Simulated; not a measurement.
The mean radii <r> (bohr) of the occupied orbitals of an atom or ion are listed with their occupations. Calculated with a radial shooting solver on a logarithmic mesh with Libxc functionals: non-relativistic Kohn-Sham, r2SCAN, spin-unpolarised, spherical densities, point nucleus; meta-GGA in the generalised Kohn-Sham scheme.

orbital  occ.      <r>
1s          2  0.01373
2s          2  0.05709
2p          6  0.04805
3s          2   0.1402
3p          6   0.1324
3d         10   0.1140
4s          2   0.2897
4p          6   0.2868
4d         10   0.2782
4f         14   0.2570
5s          2   0.5701
5p          6   0.5845
5d         10   0.6193
5f         14   0.7182
6s          2    1.223
6p          6    1.337
6d          9    1.840
7s          1    3.744

Name the element and its charge.

Answer. Z = 110, darmstadtium, charge 0: Ds in [Rn] 5f14 6d9 7s1. The 1s radius gives Z: for a bare nucleus <r> = 1.5/Z, 0.01364 bohr for Z = 110, and screening makes it slightly larger (0.01373 here). The occupations add up to 110, and the charge is Z minus that.

Run time: the run behind this needed 0.21 s of wall time on one thread (processor not recorded).
